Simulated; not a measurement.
The gradient vanishes at this geometry of C2H7Si2 (charge -1).

```xyz
11

Si     0.6439    -0.1787    -0.1074
Si    -1.0864     0.9790     0.6350
C     -2.5768    -0.0985    -0.1158
C      2.4619     0.3263     0.2662
H      0.7274    -1.4479    -0.9562
H     -2.5784    -1.1320     0.2651
H     -2.5491    -0.1405    -1.2161
H     -3.5346     0.3639     0.1748
H      3.0057    -0.4518     0.8266
H      2.4525     1.2411     0.8793
H      3.0342     0.5391    -0.6515
```
Charge -1, spin multiplicity 1.

### Question
Minimum or saddle, according to PBE-D3(BJ)/def2-TZVPD, restricted?

### Answer
First-order saddle, 123i cm⁻¹. Modes (cm⁻¹): 123i, 96, 101, 145, 221, 305, 472, 563, 604, 656, 671, 735, 746, 850, 1159, 1187, 1400, 1402, 1408, 1410, 1955, 2936, 2937, 2994, 3004, 3018, 3024. The lowest imaginary mode moves mainly H7, H6, H8. Stepping along it and relaxing lowers the energy by 0.88 kcal/mol: the bonds are kept (that point against this one: another conformation, H–C–Si–Si torsions 0/119/122° against 0/61/119/180°), and the point group is then Cs (minimum). The finite-difference Hessian keeps the D3 coordination weights fixed. Another start of this set ends 9.30 kcal/mol lower than the final point (bonds 4 C–H, 4 C–Si, 3 H–Si; Cs).
